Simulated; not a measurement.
Hs4+, configuration [Hg] 5f14 6p5 6d5 (not the ground configuration).

Calculated with a radial shooting solver on a logarithmic mesh with Libxc functionals: scalar-relativistic Kohn-Sham, r2SCAN, spin-polarised, spherical densities, finite nucleus; open shells are filled with parallel spins first (spin-orbit coupling, left out, can overturn this in heavy ions); meta-GGA in the generalised Kohn-Sham scheme; Fermi nuclear charge, rms radius 5.97 fm (estimated from 0.836 A^(1/3) + 0.57 fm).

Energy parts (hartree):
part                        energy
total                  -42525.6006
kinetic                 54622.6644
electron-nucleus      -111674.5156
Hartree                 15161.0463
exchange-correlation     -634.7957

Orbitals (lengths in bohr, moments of r in powers of bohr; r(max) is where P^2 peaks):
orbital  occ.  eigenvalue (hartree)       <r^4>    r(max)
1s up       1             -6407.168   7.846e-08  0.005801
1s down     1             -6407.164   7.846e-08  0.005801
2s up       1             -1284.099   9.791e-06   0.03681
2s down     1             -1284.088   9.791e-06   0.03681
2p up       3             -989.6428  0.00001108   0.03346
2p down     3             -989.6314  0.00001108   0.03346
3s up       1             -342.3490   0.0003462    0.1059
3s down     1             -342.3466   0.0003462    0.1059
3p up       3             -263.1452   0.0004874    0.1132
3p down     3             -263.1425   0.0004874    0.1132
3d up       5             -211.0884   0.0003899   0.09364
3d down     5             -211.0813   0.0003899   0.09364
4s up       1             -97.10872    0.006514    0.2348
4s down     1             -97.09953    0.006515    0.2348
4p up       3             -71.38396     0.01015    0.2595
4p down     3             -71.37716     0.01014    0.2595
4d up       5             -51.46332     0.01239    0.2621
4d down     5             -51.45425     0.01239    0.2621
4f up       7             -32.42889     0.01166    0.2222
4f down     7             -32.41945     0.01165    0.2223
5s up       1             -25.38113     0.09912    0.4718
5s down     1             -25.35199     0.09928    0.4718
5p up       3             -16.98557      0.1754    0.5350
5p down     3             -16.96351      0.1755    0.5353
5d up       5              -9.85935      0.3127    0.5900
5d down     5              -9.83978      0.3097    0.5904
6s up       1              -5.60910       1.967    0.9567
6s down     1              -5.50357       1.849    0.9503
6p up       3              -3.47069       4.752     1.159
5f up       7              -3.29952      0.9876    0.6683
6p down     2              -3.28315       4.462     1.145
5f down     7              -3.25497      0.9096    0.6673
6d up       5              -1.75002       16.45     1.500
6d down     0              -1.52548       18.04     1.484

The highest occupied level is 6d up at -47.621 eV. Spin moment in Bohr magnetons: 6.

The run behind this took 0.4 s of wall time on one thread (processor not recorded).
